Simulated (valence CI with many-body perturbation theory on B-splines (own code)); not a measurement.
**Rg⁸⁺: magnetic and hyperfine properties of the levels**

Computed by configuration interaction combined with many-body perturbation theory (CI+MBPT): three valence electrons over a frozen Dirac-Fock core [Rn] 5f14, radial functions for each j: 9 s, 9 p, 10 d, 8 f, 5 g, 3 h, 1 i, with the one-electron correlation potential Σ1, the two-electron term Σ2, the three-electron term Σ3, Breit, model QED; selected CI, second order for the rest, scaled by the run's own slope (own B-spline code, finite nucleus).

No measured levels were compared; by estimate terms of the open shell hold to 2 to 4 % of their energy, and close levels can change places; different configurations can be misplaced against each other by 1,000 to 8,000 cm⁻¹. Core correlation moves these levels by up to 16000 cm⁻¹, and in measured spectra 5 to 20 % of such shifts remained as error; rates that hang on mixing are uncertain with them. The list stops below the first excitations out of the core. The start configuration was taken from a lighter ion of the sequence.

A/g_I is the dipole constant over the nuclear g factor μ/I (μ in nuclear magnetons, uniformly magnetised nucleus), B/Q the quadrupole constant per barn. Both hold the static response of the core; the bare values leave it out. Large factors of s and p1/2 electrons are usually good to 5 to 10 %; those of open d and f shells near neutrality can be off by tens of per cent, and small factors of p3/2, d and f electrons come from cancelling terms and can be off by a factor of two or in sign, in half-filled shells by more. B is blank for J = 1/2, where it vanishes, and for nearly pure S terms. Energies count from the lowest level.

Levels are named by their leading jj configuration (3d3/2^4 stands for four electrons in 3d with j = 3/2), which in mixed levels can hold well under half, so a name can repeat and another be missing. Letters in brackets count levels of one name in rising energy.

| Level | E (cm⁻¹) | g | A/g_I (MHz) | A/g_I bare | B/Q (MHz/b) | B/Q bare |
| --- | --- | --- | --- | --- | --- | --- |
| (6d3/2^3) J=3/2 | 0.0 | 0.665 | 5060 | 4430 | -3460 | -3110 |
| (6d3/2^2 6d5/2) J=5/2 [a] | 26967 | 1.052 | 1110 | 2530 | -1980 | -1930 |
| (6d3/2^2 6d5/2) J=3/2 | 32583 | 1.218 | -1560 | 1670 | -479 | -442 |
| (6d3/2^2 6d5/2) J=7/2 | 35791 | 1.074 | 558 | 2600 | 953 | 366 |
| (6d3/2^2 6d5/2) J=1/2 | 36737 | 1.813 | -5790 | -1630 |  |  |
| (6d3/2^2 6d5/2) J=9/2 | 37223 | 1.065 | 643 | 2890 | 3370 | 2240 |
| (6d3/2^2 6d5/2) J=5/2 [b] | 55373 | 1.351 | -2500 | 1440 | 5120 | 3980 |
| (6d3/2 6d5/2^2) J=7/2 [a] | 62858 | 1.087 | 774 | 1970 | -389 | -339 |
| (6d3/2 6d5/2^2) J=9/2 | 66623 | 1.141 | 0.515 | 2080 | 1060 | 573 |
| (6d3/2 6d5/2^2) J=3/2 [a] | 70285 | 1.159 | -1420 | 1620 | -3500 | -2950 |
| (6d3/2 6d5/2^2) J=1/2 | 71035 | 1.523 | -1260 | 777 |  |  |
| (6d3/2 6d5/2^2) J=11/2 | 75792 | 1.090 | 551 | 2390 | 7580 | 6510 |
| (6d3/2 6d5/2^2) J=5/2 [a] | 76349 | 1.195 | 271 | 1000 | 4770 | 4230 |
| (6d3/2 6d5/2^2) J=5/2 [b] | 80377 | 1.121 | 2530 | 4730 | -1310 | -1160 |
| (6d3/2 6d5/2^2) J=7/2 [b] | 82963 | 1.107 | 109 | 2300 | 1800 | 1560 |
| (6d3/2 6d5/2^2) J=3/2 [b] | 96353 | 1.040 | 232 | 2940 | 3220 | 2790 |
| (6d5/2^3) J=9/2 | 101550 | 1.146 | 517 | 1950 | 835 | 815 |
| (6d3/2^2 7s) J=3/2 | 111700 | 0.511 | -52000 | -46900 | 134 | 197 |
| (6d5/2^3) J=3/2 | 114770 | 0.945 | -1970 | -1120 | 1500 | 1550 |
| (6d3/2^2 7s) J=5/2 | 118080 | 1.043 | 53700 | 50600 | 102 | 61.4 |
| (6d5/2^3) J=5/2 | 123160 | 1.164 | 320 | 2100 | 721 | 796 |
| (6d3/2^2 7s) J=1/2 | 134260 | 2.366 | 268000 | 250000 |  |  |
| (6d3/2 6d5/2 7s) J=7/2 [a] | 144960 | 1.226 | 38500 | 36900 | 1470 | 896 |
| (6d3/2 6d5/2 7s) J=5/2 [a] | 150310 | 1.144 | -1200 | 771 | 166 | -330 |
| (6d3/2 6d5/2 7s) J=3/2 [a] | 154860 | 1.591 | 51500 | 48800 | 2940 | 2290 |
| (6d3/2 6d5/2 7s) J=9/2 | 157600 | 1.230 | 34200 | 33300 | 7010 | 5640 |
| (6d3/2 6d5/2 7s) J=5/2 [b] | 159160 | 1.168 | 26600 | 25900 | -1140 | -1070 |
| (6d3/2 6d5/2 7s) J=3/2 [b] | 164940 | 1.036 | -13900 | -11600 | -2510 | -2360 |
| (6d3/2 6d5/2 7s) J=7/2 [b] | 165330 | 0.962 | -28200 | -23900 | 7350 | 6510 |
| (6d3/2 6d5/2 7s) J=1/2 | 171200 | 1.058 | -69200 | -64200 |  |  |
| (6d5/2^2 7s) J=9/2 | 185930 | 1.214 | 34800 | 32900 | 5260 | 4720 |
| (6d5/2^2 7s) J=5/2 | 193040 | 1.331 | 60400 | 56500 | -2280 | -1990 |
| (6d5/2^2 7s) J=7/2 | 195700 | 1.081 | -31600 | -27300 | 3900 | 3280 |
| (6d5/2^2 7s) J=3/2 | 202830 | 1.162 | -55600 | -47800 | -1940 | -1900 |
| (6d3/2^2 7p1/2) J=5/2 | 212220 | 0.740 | 24400 | 23200 | 184 | 109 |
| (6d5/2^2 7s) J=1/2 | 218900 | 1.913 | 303000 | 277000 |  |  |
| (6d3/2^2 7p1/2) J=3/2 | 221980 | 0.760 | -14800 | -12700 | 249 | 343 |
| (6d3/2^2 7p1/2) J=1/2 | 235610 | 0.673 | 101000 | 93300 |  |  |
| (6d3/2 7s^2) J=3/2 | 249430 | 0.800 | 812 | 2570 | 4260 | 4090 |
| (6d3/2 6d5/2 7p1/2) J=7/2 [a] | 249570 | 1.020 | 14400 | 14800 | 1070 | 696 |

The calculation behind this took 2.9 min on one thread of Intel Xeon at 2.3 GHz. The host was shared with other jobs.
